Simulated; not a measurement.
The numbers below are computed, except where a source is named.
Pa XXXI, configuration [Kr] 4d10 4f14 5s1.

Level of theory: Dirac Kohn-Sham, PBE, spin-unpolarised, spherical densities, point nucleus (a radial shooting solver on a logarithmic mesh with Libxc functionals).

Energy parts (eV):
part                       energy
total                  -731914.75
kinetic                 894648.81
electron-nucleus      -1833411.05
Hartree                 218725.13
exchange-correlation    -11877.64

Orbitals (lengths in bohr, moments of r in powers of bohr; <r^-3> diverges for s and p1/2; r(max) is where P^2 peaks):
1s1/2: occ. 2; eigenvalue (eV) -113676.2; <r^4> 2.070e-07; r(max) 0.008271; small-component weight 1.24e-01
2s1/2: occ. 2; eigenvalue (eV) -21841.32; <r^4> 0.00002822; r(max) 0.04932; small-component weight 2.93e-02
2p1/2: occ. 2; eigenvalue (eV) -21083.13; <r^4> 0.00001621; r(max) 0.03531; small-component weight 2.94e-02
2p3/2: occ. 4; eigenvalue (eV) -17451.75; <r^4> 0.00003009; <r^-3> 33990; r(max) 0.04411; small-component weight 2.49e-02
3s1/2: occ. 2; eigenvalue (eV) -6113.381; <r^4> 0.001000; r(max) 0.1390; small-component weight 1.01e-02
3p1/2: occ. 2; eigenvalue (eV) -5770.318; <r^4> 0.0008500; r(max) 0.1288; small-component weight 1.00e-02
3p3/2: occ. 4; eigenvalue (eV) -4933.223; <r^4> 0.001333; <r^-3> 8421; r(max) 0.1463; small-component weight 8.70e-03
3d3/2: occ. 4; eigenvalue (eV) -4391.165; <r^4> 0.0008436; <r^-3> 1499; r(max) 0.1125; small-component weight 8.59e-03
3d5/2: occ. 6; eigenvalue (eV) -4219.966; <r^4> 0.0009601; <r^-3> 1161; r(max) 0.1172; small-component weight 8.27e-03
4s1/2: occ. 2; eigenvalue (eV) -2144.628; <r^4> 0.01974; r(max) 0.3087; small-component weight 3.69e-03
4p1/2: occ. 2; eigenvalue (eV) -1990.168; <r^4> 0.02002; r(max) 0.3046; small-component weight 3.59e-03
4p3/2: occ. 4; eigenvalue (eV) -1768.282; <r^4> 0.02959; <r^-3> 2267; r(max) 0.3380; small-component weight 3.11e-03
4d3/2: occ. 4; eigenvalue (eV) -1522.136; <r^4> 0.03022; <r^-3> 380.9; r(max) 0.3251; small-component weight 2.91e-03
4d5/2: occ. 6; eigenvalue (eV) -1480.428; <r^4> 0.03355; <r^-3> 288.2; r(max) 0.3346; small-component weight 2.79e-03
4f5/2: occ. 6; eigenvalue (eV) -1157.562; <r^4> 0.03205; <r^-3> 72.38; r(max) 0.2832; small-component weight 2.48e-03
4f7/2: occ. 8; eigenvalue (eV) -1146.388; <r^4> 0.03358; <r^-3> 68.01; r(max) 0.2872; small-component weight 2.43e-03
5s1/2: occ. 1; eigenvalue (eV) -1024.986; <r^4> 0.2515; r(max) 0.6144; small-component weight 1.46e-03

The highest occupied level is 5s1/2 at -1025.0 eV. The density falls to 0.001 e/bohr^3 at r = 1.28 bohr.

The run behind this took 0.14 s (wall time) on one thread (processor not recorded).
